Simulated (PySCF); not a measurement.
Screening by computed properties: pick the candidate that meets the target.

Each SMILES stands for a single optimised conformer of the isolated species (atoms past krypton carry core potentials, spin–orbit coupling is left out). Electronic properties by PySCF.

Dipoles, sizes and rotational constants follow the conformer. The torsions of the flexible species, by atom-mapped SMILES:
- `[F:1][c:2]1[cH:3][cH:4][cH:5][c:6]([CH:7]2[CH2:8][CH2:9]2)[p:10]1`: C5–C6–C7–C8 -135°
- `[SiH3:1][NH:2][CH:3]1[CH2:4][CH2:5]1`: Si1–N2–C3–C4 -137°

(1) Wanted: lowest singlet excitation between 4 eV and 5.5 eV (TDDFT CAM-B3LYP/def2-SVPD) and lowest triplet excitation (Tamm–Dancoff) above 3.3 eV (TDA CAM-B3LYP/def2-SVPD), at PBE0-D3(BJ)/def2-SVP geometries. Which candidate meets both?
A. `[SiH3]NC1CC1`
B. `C1=CC=C2C(=C1)CC1=CC=CC=C12`
C. `Fc1cccc(C2CC2)p1`
D. `CC(C)(C)[N+]#[C-]->[W](<-[C-]#[O+])(<-[C-]#[O+])(<-[C-]#[O+])(<-[C-]#[O+])<-[C-]#[O+]`

(2) Wanted: dipole moment above 2 D (CAM-B3LYP/def2-SVPD) and static isotropic polarisability below 180 au (CAM-B3LYP/def2-SVPD), at PBE0-D3(BJ)/def2-SVP geometries. Which candidate meets both?
A. `Fc1cccc(C2CC2)p1`
B. `C1=CC=C2C(=C1)CC1=CC=CC=C12`
C. `[SiH3]NC1CC1`
D. `CC(C)(C)[N+]#[C-]->[W](<-[C-]#[O+])(<-[C-]#[O+])(<-[C-]#[O+])(<-[C-]#[O+])<-[C-]#[O+]`

## Answers

(1) B. Computed values:
| species | lowest singlet excitation | lowest triplet excitation (Tamm–Dancoff) |
| --- | --- | --- |
| CC(C)(C)[N+]#[C-]->[W](<-[C-]#[O+])(<-[C-]#[O+])(<-[C-]#[O+])(<-[C-]#[O+])<-[C-]#[O+] | 3.46 eV | 3.20 eV |
| Fc1cccc(C2CC2)p1 | 4.53 eV | 2.99 eV |
| C1=CC=C2C(=C1)CC1=CC=CC=C12 | 4.78 eV | 3.41 eV |
| [SiH3]NC1CC1 | 6.22 eV | 5.93 eV |

(2) A. Computed values:
| species | dipole moment | static isotropic polarisability |
| --- | --- | --- |
| C1=CC=C2C(=C1)CC1=CC=CC=C12 | 0.55 D | 149.6 au |
| [SiH3]NC1CC1 | 1.04 D | 70.0 au |
| Fc1cccc(C2CC2)p1 | 2.80 D | 116.4 au |
| CC(C)(C)[N+]#[C-]->[W](<-[C-]#[O+])(<-[C-]#[O+])(<-[C-]#[O+])(<-[C-]#[O+])<-[C-]#[O+] | 6.96 D | 207.1 au |

Run times: 4 timed runs behind this (TDDFT CAM-B3LYP/def2-SVPD; inputs of 14 to 26 atoms) took 43 s to 6.1 min of wall time each, on 1 to 2 threads of Arm Neoverse V2 or Intel Xeon 6975P-C (where recorded). Some hosts were shared with other jobs, which can slow a run.
